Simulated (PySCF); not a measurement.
Isomers of C6H13BNP.

All values: PBE0/pcSseg-1 (PySCF) at PBE0-D3(BJ)/def2-SVP geometries, gas phase, one conformer each.

Question: Rank by HOMO–LUMO gap, highest first.
A. `[BH3-:1][P+:2]1([CH2:3][CH2:4][C:5]#[N:6])[CH2:7][CH2:8][CH2:9]1` with B1–P2–C3–C4 -52°, P2–C3–C4–C5 180°, B1–P2–C7–C8 -138°, P2–C7–C8–C9 17°, C7–C8–C9–P2 -17°, B1–P2–C9–C8 137°
B. `[CH3:1][C@@H:2]1[CH2:3][CH2:4][P@+:5]1([CH3:6])[BH2-:7][C:8]#[N:9]` with C4–P5–B7–C8 -38°, C1–C2–C3–C4 -101°, C2–C3–C4–P5 -16°, C3–C4–P5–C6 -91°, C1–C2–P5–C4 104°
C. `[CH3:1][CH2:2][P@H+:3]([BH2-:4][C:5]#[N:6])[CH:7]1[CH2:8][CH2:9]1` with C1–C2–P3–B4 -179°, C2–P3–B4–C5 177°, C2–P3–C7–C8 -88°
D. `[CH3:1][P+:2]([CH3:3])([BH2-:4][C:5]#[N:6])[CH:7]1[CH2:8][CH2:9]1` with C1–P2–B4–C5 56°, C1–P2–C7–C8 -45°

Answer: D (8.42 eV), A (8.29 eV), C (8.17 eV), B (8.03 eV).

Question: Rank by dipole moment, lowest first.
A. `[BH3-:1][P+:2]1([CH2:3][CH2:4][C:5]#[N:6])[CH2:7][CH2:8][CH2:9]1` with B1–P2–C3–C4 -52°, P2–C3–C4–C5 180°, B1–P2–C7–C8 -138°, P2–C7–C8–C9 17°, C7–C8–C9–P2 -17°, B1–P2–C9–C8 137°
B. `[CH3:1][CH2:2][P@H+:3]([BH2-:4][C:5]#[N:6])[CH:7]1[CH2:8][CH2:9]1` with C1–C2–P3–B4 -179°, C2–P3–B4–C5 177°, C2–P3–C7–C8 -88°
C. `[CH3:1][C@@H:2]1[CH2:3][CH2:4][P@+:5]1([CH3:6])[BH2-:7][C:8]#[N:9]` with C4–P5–B7–C8 -38°, C1–C2–C3–C4 -101°, C2–C3–C4–P5 -16°, C3–C4–P5–C6 -91°, C1–C2–P5–C4 104°

Answer: A (5.32 D), C (7.76 D), B (8.16 D).

Question: Rank by the highest Hirshfeld charge on any atom, highest value first.
A. `[CH3:1][P+:2]([CH3:3])([BH2-:4][C:5]#[N:6])[CH:7]1[CH2:8][CH2:9]1` with C1–P2–B4–C5 56°, C1–P2–C7–C8 -45°
B. `[BH3-:1][P+:2]1([CH2:3][CH2:4][C:5]#[N:6])[CH2:7][CH2:8][CH2:9]1` with B1–P2–C3–C4 -52°, P2–C3–C4–C5 180°, B1–P2–C7–C8 -138°, P2–C7–C8–C9 17°, C7–C8–C9–P2 -17°, B1–P2–C9–C8 137°
C. `[CH3:1][CH2:2][P@H+:3]([BH2-:4][C:5]#[N:6])[CH:7]1[CH2:8][CH2:9]1` with C1–C2–P3–B4 -179°, C2–P3–B4–C5 177°, C2–P3–C7–C8 -88°

Answer: A (+0.392 e), B (+0.378 e), C (+0.366 e).

All values together:

```json
{"SMILES": "[BH3-][P+]1(CCC#N)CCC1", "μ (D)": "5.32", "HOMO (eV)": "-8.25", "LUMO (eV)": "0.04", "lowest IAO charge (e)": "-0.688 (B)", "highest IAO charge (e)": "+1.049 (P)", "lowest Hirshfeld charge (e)": "-0.226 (N)", "highest Hirshfeld charge (e)": "+0.378 (P)"}
{"SMILES": "C[P+](C)([BH2-]C#N)C1CC1", "μ (D)": "7.70", "HOMO (eV)": "-7.83", "LUMO (eV)": "0.59", "lowest IAO charge (e)": "-0.629 (C)", "highest IAO charge (e)": "+1.096 (P)", "lowest Hirshfeld charge (e)": "-0.269 (N)", "highest Hirshfeld charge (e)": "+0.392 (P)"}
{"SMILES": "CC[P@H+]([BH2-]C#N)C1CC1", "μ (D)": "8.16", "HOMO (eV)": "-7.93", "LUMO (eV)": "0.24", "lowest IAO charge (e)": "-0.535 (B)", "highest IAO charge (e)": "+0.932 (P)", "lowest Hirshfeld charge (e)": "-0.267 (N)", "highest Hirshfeld charge (e)": "+0.366 (P)"}
{"SMILES": "C[C@@H]1CC[P@+]1(C)[BH2-]C#N", "μ (D)": "7.76", "HOMO (eV)": "-7.88", "LUMO (eV)": "0.15", "lowest IAO charge (e)": "-0.622 (C)", "highest IAO charge (e)": "+1.043 (P)", "lowest Hirshfeld charge (e)": "-0.263 (N)", "highest Hirshfeld charge (e)": "+0.388 (P)"}
```

Conformers: `[BH3-:1][P+:2]1([CH2:3][CH2:4][C:5]#[N:6])[CH2:7][CH2:8][CH2:9]1` with B1–P2–C3–C4 -52°, P2–C3–C4–C5 180°, B1–P2–C7–C8 -138°, P2–C7–C8–C9 17°, C7–C8–C9–P2 -17°, B1–P2–C9–C8 137°; `[CH3:1][P+:2]([CH3:3])([BH2-:4][C:5]#[N:6])[CH:7]1[CH2:8][CH2:9]1` with C1–P2–B4–C5 56°, C1–P2–C7–C8 -45°; `[CH3:1][CH2:2][P@H+:3]([BH2-:4][C:5]#[N:6])[CH:7]1[CH2:8][CH2:9]1` with C1–C2–P3–B4 -179°, C2–P3–B4–C5 177°, C2–P3–C7–C8 -88°; `[CH3:1][C@@H:2]1[CH2:3][CH2:4][P@+:5]1([CH3:6])[BH2-:7][C:8]#[N:9]` with C4–P5–B7–C8 -38°, C1–C2–C3–C4 -101°, C2–C3–C4–P5 -16°, C3–C4–P5–C6 -91°, C1–C2–P5–C4 104°.

Cost: 4 timed runs behind this (PBE0/pcSseg-1 NMR shielding; inputs of 22 atoms) took 23 to 62 s of wall time each, on one thread of various AMD EPYC and Arm Neoverse processors. The hosts were shared with other jobs, which can slow a run.
